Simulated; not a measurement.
Consider the cleavage of the Ge–P bond: `O[P](O)[GeH3]` + `C1=CN1` → `[GeH3][N]1C=C1` + `OPO`.

Isolated molecules relaxed with PBE0-D4/def2-TZVP; ΔE leaves out vibrations. CCSD(T)/CBS adds triple-zeta CCSD(T) − MP2 to the extrapolated MP2 energy (def2 sets, frozen cores). DFT in def2-TZVPP. B3LYP here is the variant with VWN-RPA as its local correlation; programs differ in this. HSE06 is defined as in plane-wave codes. For Ge outer-core shells are correlated without core-valence functions, which leaves a few kJ/mol of doubt a bond. Scalar relativity is left out up to krypton. Each species was taken in one conformer, which may not be the lowest.

```json
{"level": "r2SCAN-D4", "ΔE (kJ/mol)": "25.0", "difference from CCSD(T)/CBS": "7.9"}
{"level": "r2SCAN0-D4", "ΔE (kJ/mol)": "24.3", "difference from CCSD(T)/CBS": "7.2"}
{"level": "CAM-B3LYP-D4", "ΔE (kJ/mol)": "18.7", "difference from CCSD(T)/CBS": "1.6"}
{"level": "ωB97M-V", "ΔE (kJ/mol)": "21.5", "difference from CCSD(T)/CBS": "4.4"}
{"level": "revPBE", "ΔE (kJ/mol)": "29.7", "difference from CCSD(T)/CBS": "12.6"}
{"level": "PBE0", "ΔE (kJ/mol)": "27.9", "difference from CCSD(T)/CBS": "10.8"}
{"level": "B3LYP", "ΔE (kJ/mol)": "21.1", "difference from CCSD(T)/CBS": "4.0"}
{"level": "HSE06", "ΔE (kJ/mol)": "27.9", "difference from CCSD(T)/CBS": "10.8"}
{"level": "HF/def2-SVP", "ΔE (kJ/mol)": "13.7", "difference from CCSD(T)/CBS": "-3.4"}
{"level": "CCSD/def2-SVP", "ΔE (kJ/mol)": "17.3", "difference from CCSD(T)/CBS": "0.2"}
{"level": "CCSD(T)/def2-SVP", "ΔE (kJ/mol)": "17.1", "difference from CCSD(T)/CBS": "0.0"}
{"level": "CCSD(T)/def2-TZVPP", "ΔE (kJ/mol)": "14.5", "difference from CCSD(T)/CBS": "-2.6"}
{"level": "HF/def2-QZVPP", "ΔE (kJ/mol)": "6.8", "difference from CCSD(T)/CBS": "-10.3"}
{"level": "MP2/def2-QZVPP", "ΔE (kJ/mol)": "9.8", "difference from CCSD(T)/CBS": "-7.3"}
{"level": "SCS-MP2/def2-QZVPP", "ΔE (kJ/mol)": "7.4", "difference from CCSD(T)/CBS": "-9.7"}
{"level": "CCSD/CBS(def2)", "ΔE (kJ/mol)": "17.0", "difference from CCSD(T)/CBS": "-0.1"}
{"level": "CCSD(T)/CBS", "ΔE (kJ/mol)": "17.1", "difference from CCSD(T)/CBS": "0"}
```

(1) What do rigid-rotor, harmonic-oscillator terms from PBE0-D4/def2-TZVP frequencies (298.15 K, 1 bar) make of the CCSD(T)/CBS value? (Best estimate.)

Largest T1 diagnostic among the species: 0.014.

Answers

(1) Computed: ΔZPE = -6.3 kJ/mol, ΔH = +9.9 kJ/mol, ΔS = 0 J/(mol·K), ΔG = +10.0 kJ/mol.

Leaving LDA and LC-ωPBE aside and taking each functional with its dispersion term where it has one, the values, not all of them listed here, spread over 15.2 kJ/mol, from B2PLYP to PBE-D4. From BLYP to BHLYP (50 % exact exchange), in def2-TZVPP and without D4, ΔE moves by −5.4 kJ/mol.

CCSD(T)/CBS has its own doubt, a few kJ/mol and more with outer-core shells, so smaller differences from it don't rank the levels.

Wall times of runs on species here (6 to 9 atoms): LC-wPBE/def2-TZVPP single point (4 runs), 0.9 to 2.9 s each; CAM-B3LYP-D4/def2-TZVPP single point (4 runs), 1 to 3.7 s each; r2SCAN-D4/def2-TZVPP single point (4 runs), 1.8 to 5.5 s each; B97M-V/def2-TZVPP single point (4 runs), 3.1 to 9.5 s each; MP2/def2-QZVPP single point (4 runs), 4.4 to 24 s each; PBE0-D4/def2-TZVP vibrational analysis (4 runs), 23 s to 2.4 min each. They ran on 2 to 4 threads of AMD EPYC 7B13 or Arm Neoverse V2 (where recorded). Some hosts were shared, so the times are rough. The program was a development build.
